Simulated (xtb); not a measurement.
xtb input (GFN2-xTB):

```bash
xtb mol.xyz --gfn 2 --ohess tight --chrg -1 --uhf 0
```
mol.xyz:
```
4

C      0.08778865    -0.01834746    -0.02392672
N      1.23045628    -0.26541189    -0.00247969
H     -0.83251753    -0.77479482     0.00311220
H     -0.48631736     1.10204788     0.00258888
```

Output:

```
-----------------------------------------------------------
     |                   =====================                   |
     |                           x T B                           |
     |                   =====================                   |
     |                         S. Grimme                         |
     |          Mulliken Center for Theoretical Chemistry        |
     |                    University of Bonn                     |
      -----------------------------------------------------------

   xtb is free software: you can redistribute it and/or modify it under
   the terms of the GNU Lesser General Public License as published by
   the Free Software Foundation, either version 3 of the License, or
   (at your option) any later version.

   xtb is distributed in the hope that it will be useful,
   but WITHOUT ANY WARRANTY; without even the implied warranty of
   MERCHANTABILITY or FITNESS FOR A PARTICULAR PURPOSE.  See the
   GNU Lesser General Public License for more details.

   Cite this work as:
   * C. Bannwarth, E. Caldeweyher, S. Ehlert, A. Hansen, P. Pracht,
     J. Seibert, S. Spicher, S. Grimme, WIREs Comput. Mol. Sci., 2020, 11,
     e01493. DOI: 10.1002/wcms.1493

   for GFN2-xTB:
   * C. Bannwarth, S. Ehlert and S. Grimme., J. Chem. Theory Comput., 2019,
     15, 1652-1671. DOI: 10.1021/acs.jctc.8b01176
   for GFN1-xTB:
   * S. Grimme, C. Bannwarth, P. Shushkov, J. Chem. Theory Comput., 2017,
     13, 1989-2009. DOI: 10.1021/acs.jctc.7b00118
   for GFN0-xTB:
   * P. Pracht, E. Caldeweyher, S. Ehlert, S. Grimme, ChemRxiv, 2019, preprint.
     DOI: 10.26434/chemrxiv.8326202.v1
   for GFN-FF:
   * S. Spicher and S. Grimme, Angew. Chem. Int. Ed., 2020, 59, 15665-15673.
     DOI: 10.1002/anie.202004239

   for ALPB and GBSA implicit solvation:
   * S. Ehlert, M. Stahn, S. Spicher, S. Grimme, J. Chem. Theory Comput.,
     2021, 17, 4250-4261. DOI: 10.1021/acs.jctc.1c00471

   for ddCOSMO and CPCM-X implicit solvation:
   * M. Stahn, S. Ehlert, S. Grimme, J. Phys. Chem. A,
     2023, XX, XXXX-XXXX. DOI: 10.1021/acs.jpca.3c04382

   for DFT-D4:
   * E. Caldeweyher, C. Bannwarth and S. Grimme, J. Chem. Phys., 2017,
     147, 034112. DOI: 10.1063/1.4993215
   * E. Caldeweyher, S. Ehlert, A. Hansen, H. Neugebauer, S. Spicher,
     C. Bannwarth and S. Grimme, J. Chem. Phys., 2019, 150, 154122.
     DOI: 10.1063/1.5090222
   * E. Caldeweyher, J.-M. Mewes, S. Ehlert and S. Grimme, Phys. Chem. Chem. Phys.
     2020, 22, 8499-8512. DOI: 10.1039/D0CP00502A

   for sTDA-xTB:
   * S. Grimme and C. Bannwarth, J. Chem. Phys., 2016, 145, 054103.
     DOI: 10.1063/1.4959605

   in the mass-spec context:
   * V. Asgeirsson, C. Bauer and S. Grimme, Chem. Sci., 2017, 8, 4879.
[...]
 q only:       -0.941       0.173       0.110
   full:       -1.554       0.301       0.174       4.046
molecular quadrupole (traceless):
                xx          xy          yy          xz          yz          zz
Molecule has the following symmetry elements: (C2) 2*(sigma)
It seems to be the C2v point group
 q only:       -3.476       0.873       0.575       0.696      -0.091       2.902
  q+dip:       -4.355       1.224       1.392       0.805      -0.132       2.963
   full:       -5.048       1.330       1.175       0.977      -0.141       3.873

           -------------------------------------------------
          |                Geometry Summary                 |
           -------------------------------------------------

      molecular mass/u    :       28.0333206
   center of mass at/Å    :        0.5975640      -0.1149125      -0.0679023
  moments of inertia/u·Å² :        0.1810750E+01   0.1290684E+02   0.1471757E+02
rotational constants/cm⁻¹ :        0.9309751E+01   0.1306101E+01   0.1145408E+01

 * 1 selected distances

     #   Z          #   Z                                           value/Å
     1   6 C        2   7 N                                       1.2019510 (max)

 * 1 distinct bonds (by element types)

   Z      Z             #   av. dist./Å        max./Å        min./Å
   6 C    7 N           1     1.2019510     1.2019510     1.2019510

           -------------------------------------------------
          |               Frequency Printout                |
           -------------------------------------------------
 projected vibrational frequencies (cm⁻¹)
eigval :       -0.00    -0.00    -0.00     0.00     0.00     0.00
eigval :      834.73   947.68  1255.27  1515.41  1771.42  2084.03
 reduced masses (amu)
   1: 12.22   2:  9.07   3: 11.62   4: 11.26   5:  9.73   6:  2.88   7:  4.86   8:  4.69
   9:  1.96  10:  1.74  11: 10.02  12:  4.06
 IR intensities (km·mol⁻¹)
   1: 33.50   2: 13.55   3: 24.10   4: 31.26   5:  9.04   6:  0.39   7:******   8: 38.18
   9:536.23  10:372.85  11:894.03  12:199.49
 Raman intensities (Ä⁴*amu⁻¹)
   1:  0.00   2:  0.00   3:  0.00   4:  0.00   5:  0.00   6:  0.00   7:  0.00   8:  0.00
   9:  0.00  10:  0.00  11:  0.00  12:  0.00
 output can be read by thermo (or use thermo option).
 writing <g98.out> molden fake output.
 recommended (thermochemical) frequency scaling factor: 1.0
           -------------------------------------------------
          |             Thermodynamic Functions             |
           -------------------------------------------------

c2v symmetry found (for desy threshold:  0.10E+00) used in thermo

          ...................................................
          :                      SETUP                      :
          :.................................................:
          :  # frequencies                           6      :
          :  # imaginary freq.                       0      :
          :  linear?                             false      :
          :  only rotor calc.                    false      :
          :  symmetry                              c2v      :
          :  rotational number                       2      :
          :  scaling factor                  1.0000000      :
          :  rotor cutoff                   50.0000000 cm⁻¹ :
          :  imag. cutoff                  -20.0000000 cm⁻¹ :
          :.................................................:

    mode    ω/cm⁻¹     T·S(HO)/kcal·mol⁻¹    T·S(FR)/kcal·mol⁻¹   T·S(vib)
   ------------------------------------------------------------------------
   ------------------------------------------------------------------------

   temp. (K)  partition function   enthalpy   heat capacity  entropy
                                   cal/mol     cal/K/mol   cal/K/mol   J/K/mol
 298.15  VIB   1.03                   84.087      1.313      0.345
         ROT   708.                  888.752      2.981     16.023
         INT   731.                  972.840      4.293     16.368
         TR   0.144E+27             1481.254      4.968     35.911
         TOT                        2454.0937     9.2616    52.2789   218.7349

       T/K    H(0)-H(T)+PV         H(T)/Eh          T*S/Eh         G(T)/Eh
   ------------------------------------------------------------------------
    298.15    0.391085E-02    0.230669E-01    0.248394E-01   -0.177245E-02
Note: The following floating-point exceptions are signalling: IEEE_DENORMAL
normal termination of xtb
   ------------------------------------------------------------------------

         :::::::::::::::::::::::::::::::::::::::::::::::::::::
         ::                  THERMODYNAMIC                  ::
         :::::::::::::::::::::::::::::::::::::::::::::::::::::
         :: total free energy          -6.155591059196 Eh   ::
         ::.................................................::
         :: total energy               -6.153818609544 Eh   ::
         :: zero point energy           0.019156089515 Eh   ::
         :: G(RRHO) w/o ZPVE           -0.020928539167 Eh   ::
         :: G(RRHO) contrib.           -0.001772449652 Eh   ::
         :::::::::::::::::::::::::::::::::::::::::::::::::::::

optimized geometry written to: xtbopt.xyz

           -------------------------------------------------
          | TOTAL ENERGY               -6.153818609544 Eh   |
          | TOTAL ENTHALPY             -6.130751672855 Eh   |
          | TOTAL FREE ENERGY          -6.155591059196 Eh   |
          | GRADIENT NORM               0.000844403134 Eh/α |
          | HOMO-LUMO GAP               3.004482861267 eV   |
           -------------------------------------------------

------------------------------------------------------------------------
------------------------------------------------------------------------
 total:
 SCF:
 ANC optimizer:
 analytical hessian:
```
